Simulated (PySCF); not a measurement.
HLiO (SMILES [Li][OH]), singlet, at a GFN2-xTB geometry (such geometries of metal compounds can be far from the true shape); BHANDHLYP/def2-TZVP run with PySCF.

This input is right and runs as meant.

Input for PySCF:
```python
from pyscf import gto, scf, dft

mol = gto.Mole()
mol.atom = '''
    Li   -0.000000   -0.000000   -1.222441
    O     0.000000    0.000000    0.302063
    H     0.000000    0.000000    1.250820
'''
mol.basis = 'def2-tzvp'
mol.charge = 0
mol.spin = 0
mol.verbose = 4
mol.build()

mf = dft.RKS(mol)
mf.xc = 'bhandhlyp'
mf.kernel()
```

It converges to -83.36980 Eh.

Edit:
```diff
 mf = dft.RKS(mol)
-mf.xc = 'bhandhlyp'
+mf.xc = '0.5*HF + B88, LYP'
 mf.kernel()
```

Task: What happens when this is run?

Result: The exchange weights add up to more than one. The run ends without an error, but with the wrong result: -88.76129 Eh against -83.36980 Eh for the correct input (-5.39 Eh). Signs: functional in use 0.5*HF + B88, LYP in place of bhandhlyp.

Edit:
```diff
 mf = dft.RKS(mol)
-mf.xc = 'bhandhlyp'
+mf = mf.define_xc_('0.5*HF + 0.5*B88, LYP', xctype='GGA')
 mf.kernel()
```

Task: Predict the outcome of the edited job.

Result: The hybrid was given through define_xc_ with an HF term. The run ends without an error, but the exact-exchange term is dropped: -78.26513 Eh against -83.36980 Eh for the correct input.
